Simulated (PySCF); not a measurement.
CF₃O₂S, SMILES FC(F)(F)[S](=O)=O, multiplicity 2.

The structure is a stationary point at PBE0-D3(BJ)/def2-SVP. The isomer is the one that the SMILES or the coordinates give; other isomers of the formula were not compared.

Two levels are set side by side: PBE/def2-TZVP (PySCF) and ωB97X/def2-TZVP (PySCF). Same geometry, gas phase. Differences are taken from unrounded values.

| quantity | ωB97X | PBE | PBE minus ωB97X |
|---|---|---|---|
| α-spin orbital gap (eV) | 12.65 | 5.40 | -7.25 |
| β-spin orbital gap (eV) | 9.51 | 2.74 | -6.77 |
| dipole moment (D) | 1.95 | 1.82 | -0.13 |
| mean polarisability (bohr³) | 40.8 | 41.9 | 1.1 |

Rough cost on one machine, each run with all the roots and properties that it gave: ωB97X against PBE within a factor of 2.
